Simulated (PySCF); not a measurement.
Species: C₄H₆F₂O₂.
InChI=1S/C4H6F2O2/c1-4(2-7-4)8-3(5)6/h3H,2H2,1H3/t4-/m1/s1

Level: CAM-B3LYP/def2-SVPD in PySCF, non-relativistic, on one gas-phase PBE0-D3(BJ)/def2-SVP geometry that isn't relaxed in the solvent. The solvent is an IEF-PCM continuum (van der Waals radii × 1.2), and excitations are vertical TDDFT with non-equilibrium linear response and a frozen core. Specific hydrogen bonds and non-electrostatic terms are outside this model.

Gas-phase singlets (H = HOMO, L = LUMO):

| state | E (eV) | λ (nm) | f | leading configurations |
| --- | --- | --- | --- | --- |
| S1 | 8.339 | 149 | 0.007 | H→L+1 38%, H→L 20%, H→L+3 18% |
| S2 | 8.560 | 145 | 0.006 | H→L 69%, H→L+1 18% |
| S3 | 8.845 | 140 | 0.025 | H-1→L 91% |
| S4 | 9.019 | 137 | 0.046 | H-1→L+1 65%, H-1→L+3 12% |
| S5 | 9.289 | 133 | 0.021 | H→L+2 44%, H→L+6 20%, H→L+1 16% |

Task: Give the list for chloroform (ε = 4.711), n² = 2.09.

Result: 
| state | E (eV) | λ (nm) | f | leading configurations | change by rank (eV) |
| --- | --- | --- | --- | --- | --- |
| S1 | 8.325 | 149 | 0.009 | H→L 36%, H→L+1 25%, H→L+2 13% | -0.014 |
| S2 | 8.692 | 143 | 0.007 | H→L 46%, H→L+1 33% | +0.132 |
| S3 | 8.872 | 140 | 0.076 | H-1→L 78% | +0.027 |
| S4 | 9.047 | 137 | 0.018 | H-1→L+1 69%, H-1→L 9% | +0.028 |
| S5 | 9.356 | 133 | 0.024 | H→L+3 47%, H→L+6 25%, H→L+1 8% | +0.067 |

Task: What are the lowest 5 singlets in methanol (ε = 32.61)?

Result: 
```csv
state,E (eV),λ (nm),f,leading configurations,change by rank (eV)
S1,8.320,149,0.009,"H→L 38%, H→L+1 26%, H→L+2 17%",-0.019
S2,8.740,142,0.006,"H→L 41%, H→L+1 35%",+0.180
S3,8.871,140,0.074,"H-1→L 72%, H-1→L+2 9%",+0.026
S4,9.076,137,0.012,"H-1→L+1 71%, H-1→L 11%",+0.057
S5,9.384,132,0.022,"H→L+3 55%, H→L+7 21%",+0.095
```

Task: How do the frontier levels move from gas to methanol?

Result: 
| orbital | gas (eV) | solvent (eV) | change (eV) |
| --- | --- | --- | --- |
| LUMO+2 | 1.99 | 2.13 | +0.14 |
| LUMO+1 | 1.72 | 1.96 | +0.24 |
| LUMO | 1.22 | 1.44 | +0.22 |
| HOMO | -10.27 | -10.10 | +0.17 |
| HOMO-1 | -10.54 | -10.34 | +0.20 |
| HOMO-2 | -11.11 | -11.06 | +0.05 |
| HOMO-3 | -12.36 | -12.29 | +0.07 |

The HOMO–LUMO gap goes from 11.50 to 11.54 eV. Rows go by rank; for LUMO, LUMO+1 and LUMO+2 the atom shares or the degeneracy differ between the runs, so the row needn't follow one orbital.

Time: 39 s. Hardware: an Arm Neoverse V2 with one thread, shared host. This is the whole response run at CAM-B3LYP/def2-SVPD in methanol, SCF included.

Shape of the structure used: `[CH3:1][C@@:2]1([O:3][CH:4]([F:5])[F:6])[CH2:7][O:8]1`: C1–C2–O3–C4 -82°, C2–O3–C4–F5 -161°.
